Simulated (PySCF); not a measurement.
Ga2(mu-NMe2)2(H)4 (C₄H₁₆Ga₂N₂), SMILES C[N](C)[GaH2].[N](C)([GaH2])C (of the two monomers; the molecule is their bridged dimer), neutral, multiplicity 1.

Geometry: B3LYP-D3(BJ)/def2-SVP. The isomer is the one that the SMILES or the coordinates give; other isomers of the formula were not compared.

The numbers are results of ωB97X/def2-SVP (PySCF), not measurements.

Gas-phase values at a fixed geometry.

- total energy: -4120.65190 hartree
- point group: C2v
- highest occupied level: -9.48 eV
- lowest empty level: 2.02 eV
- orbital gap: 11.50 eV
- dipole moment: 0.46 D
- quadrupole, principal values (traceless, Buckingham form, about the centre of nuclear charge): -12.52, -2.07, 14.59 D·Å
- mean static polarisability: 107.3 bohr³ (15.90 Å³)
- polarisability, principal values: 103.6, 105.6, 112.7 bohr³
